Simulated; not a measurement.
Consider the substitution at a C–C bond: `C=C1SC1C` + `O[SiH](Br)O[SiH3]` → `CO[SiH](Br)O[SiH3]` + `C=C1CS1`.

Isolated molecules relaxed with PBE0-D4/def2-TZVP; ΔE leaves out vibrations. CBS: MP2 limit from def2 TZ/QZ plus the TZ coupled-cluster correction, frozen cores. Functionals use def2-TZVPP. B3LYP here is the variant with VWN-RPA as its local correlation; programs differ in this. For Br outer-core shells are correlated without core-valence functions, which leaves a few kJ/mol of doubt a bond. Scalar relativity is left out up to krypton. One conformer a species, not always the lowest.

CCSD(T)/CBS gives +70.4 kJ/mol.

Problem. Another level gave +66.1 kJ/mol. Which?
A. MP2/def2-TZVPP
B. B2PLYP/def2-TZVPP
C. B3LYP/def2-TZVPP
D. HF/def2-TZVPP

Solution. B. B2PLYP 66.1, HF/def2-TZVPP 55.8, B3LYP 61.5, MP2/def2-TZVPP 76.2 kJ/mol.

Largest T1 diagnostic among the species: 0.012.

In def2-TZVPP, CCSD(T) changes the Hartree–Fock value by +12.5 kJ/mol (the triples alone add +1.8 kJ/mol) and MP2 changes it by +20.5 kJ/mol.

CCSD(T)/CBS has its own doubt, a few kJ/mol and more with outer-core shells, so smaller differences from it don't rank the levels.

Wall-clock times of runs on species here: PBE0-D4/def2-TZVP vibrational analysis (3 runs), 87 s to 3 min each. They ran on 2 to 4 threads of AMD EPYC 7B13 or Arm Neoverse V2 (where recorded). Some shared hosts; development build.
